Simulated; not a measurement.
## A relaxation, step by step

CH8N2Si, closed shell, PBE0-D4/def2-TZVP. Settings:

```yaml
hamiltonian: {xc: pbe0, dispersion: d4}
relax: {f_tol: 0.005, max_steps: 200}
```

Start, a step off a saddle point along its unstable mode:

Si1  (-0.743, -0.994, 0.128)
C2  (1.472, -0.101, 0.415)
H3  (0.685, -0.073, -0.387)
N4  (-1.563, 0.339, 0.865)
N5  (-0.442, -0.225, -1.480)
H6  (2.216, -0.878, 0.228)
H7  (1.178, -0.189, 1.511)
H8  (1.888, 0.897, 0.285)
H9  (-1.369, 1.319, 0.679)
H10  (-1.974, 0.215, 1.761)
H11  (-1.034, 0.546, -1.747)
H12  (-0.315, -0.856, -2.258)
(Å)

```csv
step,energy less the last (meV),largest force component (eV/Å)
1,1586.1,2.337
7 (rejected trial),68.8,0.654
13,9.3,0.051
19 (rejected trial),8.7,0.153
25,6.8,0.036
31,5.7,0.054
37,4.2,0.019
43,3.6,0.009
49,2.9,0.037
55,2.2,0.030
61,1.7,0.010
67,0.9,0.028
73,0.4,0.004
79,0.1,0.021
84,0.0,0.001
```

Step 43, positions (Å) and forces (eV/Å):

```
atom       x       y       z      Fx      Fy      Fz
 Si1  -2.126  -0.918  -0.389   0.004   0.009  -0.001
  C2   2.003   0.029   0.549  -0.006  -0.004   0.000
  H3   1.692  -0.513  -0.344   0.000  -0.002  -0.003
  N4  -1.789   0.219   0.852  -0.005  -0.003  -0.004
  N5  -1.110  -0.315  -1.635  -0.002  -0.006   0.005
  H6   2.979  -0.330   0.873   0.008  -0.002   0.002
  H7   1.271  -0.139   1.337  -0.001   0.000   0.002
  H8   2.069   1.095   0.328  -0.001   0.008  -0.002
  H9  -1.158   1.006   0.813   0.001   0.000  -0.002
 H10  -2.250   0.150   1.744   0.001   0.000   0.002
 H11  -0.504   0.491  -1.600   0.001  -0.001   0.001
 H12  -1.077  -0.774  -2.530   0.000   0.003  -0.002
```

Last step (84):

Si1  (-2.383, -0.592, -0.600)
C2  (1.955, 0.073, 0.614)
H3  (1.413, -0.719, 0.097)
N4  (-1.750, 0.145, 0.814)
N5  (-1.103, -0.283, -1.702)
H6  (3.027, -0.099, 0.521)
H7  (1.679, 0.070, 1.668)
H8  (1.712, 1.042, 0.175)
H9  (-0.859, 0.606, 0.923)
H10  (-2.278, 0.137, 1.671)
H11  (-0.244, 0.215, -1.525)
H12  (-1.169, -0.594, -2.657)
(Å)

The run took about 2.5 min on 4 CPU threads of an Arm Neoverse V2 (shared host).
